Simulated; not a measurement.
`O=C=C[SiH3]` + `OB(S)S` → `[SiH3]OB(S)S` + `C=C=O`  (ligand exchange at the Si–C bond)

Program: an electronic-structure code. Geometries: PBE0-D4/def2-TZVP. ΔE: electronic, gas phase. CBS: MP2 limit from def2 TZ/QZ plus the TZ coupled-cluster correction, frozen cores. This one scheme is used for every species. DFT in def2-TZVPP. B3LYP here is the variant with VWN-RPA as its local correlation; programs differ in this. Each species was taken in one conformer, which may not be the lowest.

CCSD(T)/CBS gives -0.61 eV.

(1) Another level gave -0.59 eV. Which?
A. PBE/def2-TZVPP
B. B3LYP-D4/def2-TZVPP
C. HF/def2-TZVPP
D. ωB97X-V/def2-TZVPP

Largest T1 diagnostic among the species: 0.016.

## Answers

(1) D. ωB97X-V -0.59, HF/def2-TZVPP -0.74, PBE -0.45, B3LYP-D4 -0.65 eV.

From PBE to PBE0 (25 % exact exchange), in def2-TZVPP and without D4, ΔE moves by −0.04 eV. The D4 term adds −0.04 eV with B3LYP and −0.03 eV with PBE0; it sums over pairs of atoms, weighted by their polarisabilities, and B3LYP, whose exchange is more repulsive, gets the larger term. In def2-TZVPP, CCSD(T) changes the Hartree–Fock value by +0.14 eV (the triples alone add +0.03 eV) and MP2 changes it by +0.16 eV.

CCSD(T)/CBS has its own doubt, a few kJ/mol and more with outer-core shells, so smaller differences from it don't rank the levels.

Wall times of runs on species here (5 to 10 atoms): PBE0-D4/def2-TZVPP single point (4 runs), 0.8 to 7.5 s each; PBE0-D4/def2-TZVP vibrational analysis (2 runs), 21 to 99 s each. They ran on 2 threads of AMD EPYC 7R13 or Arm Neoverse V1 (where recorded). Some hosts were shared with other jobs. The program was a development build.
